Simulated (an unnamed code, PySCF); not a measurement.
Stretching the Al1–H2 bond in AlH5O2 (SMILES O.[OH][AlH2]) (multiplicity 1 held, fragments rigid). Energies count from the point at 1.584 Å.
Geometry at that point (charge 0, multiplicity 1):
```xyz
8

Al     0.6369    -0.3381    -0.2165
H      1.1816    -1.6142     0.5474
H      1.6371     0.6731    -0.9246
O     -0.9788    -0.4324    -0.8683
H     -1.4064    -1.2539    -1.1093
O     -0.1270     0.9155     1.1627
H     -1.0434     0.9007     0.8291
H      0.1975     1.8242     1.1170
```

U- levels take the lowest unrestricted solution at each point, which mixes spins at long bonds. Active spaces are followed from a long bond inwards. Curves can end on different states.

Correlated levels freeze the cores. Rows in 6-31G* carry no dispersion term and start afresh at each structure (6-31G* with six Cartesian d functions).

Run with the unnamed code; PySCF for 6-31G* rows.

Energies in eV.

```
R (Å)  U-PBE/cc-pV(T+d)Z  R-B3LYP/6-31G*  CASSCF(2,2)/cc-pV(T+d)Z  FIC-NEVPT4(SD) on CASSCF(2,2)/cc-pV(T+d)Z  FIC-MRCISD+Q on CASSCF(2,2)/cc-pV(T+d)Z
-----  -----------------  --------------  -----------------------  -----------------------------------------  ---------------------------------------
1.267               1.10            1.13               (withheld)                                       1.07                                     1.06
1.426               0.24            0.24                     0.25                                       0.21                                     0.21
1.584               0.00            0.00                     0.00                                       0.00                                     0.00
1.742               0.10            0.11                     0.09                                       0.13                                     0.13
1.901               0.37            0.41                     0.35                                       0.43                                     0.44
2.138               0.92            1.00               (withheld)                                       1.03                                     1.04
2.376               1.51            1.63                     1.44                                       1.64                                     1.66
2.772               2.38            2.59                     2.26                                       2.54                                     2.56
3.168               3.06            3.37               (withheld)                                       3.19                                     3.21
3.643               3.46            4.09                     3.25                                       3.65                                     3.67
4.277               3.66            4.73                     3.45                                       3.88                                     3.90
5.068               3.71            5.19                     3.51                                       3.94                                     3.96
```

Q: Some entries are withheld; supply them.

A: 
- 3.168, CASSCF(2,2)/cc-pV(T+d)Z: 2.84
- 1.267, CASSCF(2,2)/cc-pV(T+d)Z: 1.14
- 2.138, CASSCF(2,2)/cc-pV(T+d)Z: 0.88

Doubts at one or more of the structures used: a spin-contaminated determinant (U-PBE/cc-pV(T+d)Z); a restricted determinant that unrestricted orbitals would lower (R-B3LYP/6-31G*).
